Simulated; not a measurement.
trans-[Mn(H2O)2(ox)2]- (C₄H₄MnO₁₀⁻). Total charge -1; quintet. Geometry PBE-D4/def2-SVP; atoms count from 1.

```xyz
19

C    -0.802   -2.410   -1.120
C    -0.166   -1.570   -2.285
C     0.812    2.394    1.114
C     0.175    1.556    2.279
Mn   -0.016    0.002   -0.007
O     2.085   -1.108    0.296
O    -2.109    1.144   -0.283
O    -0.690   -1.796    0.053
O    -1.303   -3.506   -1.297
O    -0.127   -1.966   -3.436
O     0.342   -0.422   -1.850
O     0.668    1.798   -0.065
O     1.344    3.475    1.296
O     0.161    1.939    3.435
O    -0.365    0.423    1.840
H     2.139   -1.068   -0.684
H     1.546   -1.914    0.446
H    -1.550    1.937   -0.432
H    -2.143    1.094    0.698
```

Single mean-field runs in def2-TZVP are fitted with def2-universal-jkfit. Another isomer (quintet) lies 0.39 eV lower at PBE0-D4/def2-TZVP; other spin states weren't run for this one.

**Question.** Estimate the Mulliken populations from the PBE0/def2-TZVP orbitals of the program.

**Answer.** 
```csv
atom,charge (e),spin (α − β),d electrons
C1,0.25,0.00,–
C2,0.25,0.00,–
C3,0.25,0.00,–
C4,0.25,0.00,–
Mn5,0.70,4.07,5.24
O6,-0.56,0.02,–
O7,-0.56,0.02,–
O8,-0.42,-0.04,–
O9,-0.33,0.00,–
O10,-0.33,0.00,–
O11,-0.42,-0.04,–
O12,-0.42,-0.04,–
O13,-0.33,0.00,–
O14,-0.33,0.00,–
O15,-0.42,-0.04,–
H16,0.35,0.00,–
H17,0.35,0.00,–
H18,0.35,0.00,–
H19,0.35,0.00,–
```
Mulliken values depend strongly on the basis.

**Question.** Where does the spin sit?

**Answer.** Summed by element: C 0.01, Mn 4.07, O -0.09, H 0.01, of 4 unpaired in all. Largest on single atoms: Mn5 4.07, O15 -0.04, O11 -0.04.

**Question.** And the Mayer bond orders between heavy atoms (over 0.3)?

**Answer.** Mn5–O8 0.67 (1.92 Å); Mn5–O11 0.67 (1.92 Å); Mn5–O12 0.67 (1.92 Å); Mn5–O15 0.67 (1.93 Å); C1–C2 0.88 (1.57 Å); C1–O8 1.23 (1.33 Å); C1–O9 2.07 (1.22 Å); C2–O10 2.07 (1.22 Å); C2–O11 1.23 (1.33 Å); C3–C4 0.88 (1.57 Å); C3–O12 1.23 (1.33 Å); C3–O13 2.07 (1.22 Å); C4–O14 2.07 (1.22 Å); C4–O15 1.23 (1.33 Å).
